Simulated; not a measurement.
Coulomb parameter of the 5f shell of the protactinium ion Pa+ in the model configuration [Rn] 5f2.5 7s1.5, as a second difference U = [E(n + 0.5) + E(n - 0.5) - 2 E(n)] / (0.5)^2 with all orbitals relaxed. "Bare": the charge of the atom changes with n. "Screened": the 7s shell takes up the change at fixed total charge, which measures U(5f,5f) + U(7s,7s) - 2 U(5f,7s). Calculated with a radial shooting solver on a logarithmic mesh with Libxc functionals: scalar-relativistic Kohn-Sham, PBEsol, spin-unpolarised, spherical densities, point nucleus.

| case | configuration | E - E(n) (eV) |
|---|---|---|
| start | [Rn] 5f2.5 7s1.5 | 0.000 |
| bare +0.5 | [Rn] 5f3 7s1.5 | -2.578 |
| bare -0.5 | [Rn] 5f2 7s1.5 | 5.128 |
| screened +0.5 | [Rn] 5f3 7s1 | 1.100 |
| screened -0.5 | [Rn] 5f2 7s2 | -0.454 |

U(bare) = 10.200 eV, U(screened by 7s) = 2.585 eV, against the Slater integral F0(5f,5f) = 15.481 eV with frozen orbitals.

Cost: 5 timed runs behind this needed 0.15 to 0.17 s of wall time each (median 0.16 s), on one thread (processor not recorded).
